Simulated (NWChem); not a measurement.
```csv
,SMILES,formula,geometry optimised at
A,O[Si](S)(S)Cl,SiH3S2OCl,PBE0/def2-SVP
B,ClC(Br)(F)Br,CBr2ClF,PBE-D3(BJ)/def2-SVP
C,Cl[Si@@]1(N=CO1)F,CHClFNOSi,B3LYP/6-31G* (spherical d)
D,C1=C[Si@@H](O1)Cl,C2H3ClOSi,B3LYP/6-31G* (spherical d)
```

Task: Rank by solvation free energy in water, lowest first, as NWChem gives it at PBE0/def2-SVP with SMD on gas-phase geometries. Flexible species stand in one conformer each, which need not be the lowest.

Result: A (-6.0 kcal/mol), C (-3.9 kcal/mol), D (-1.2 kcal/mol), B (0.3 kcal/mol)
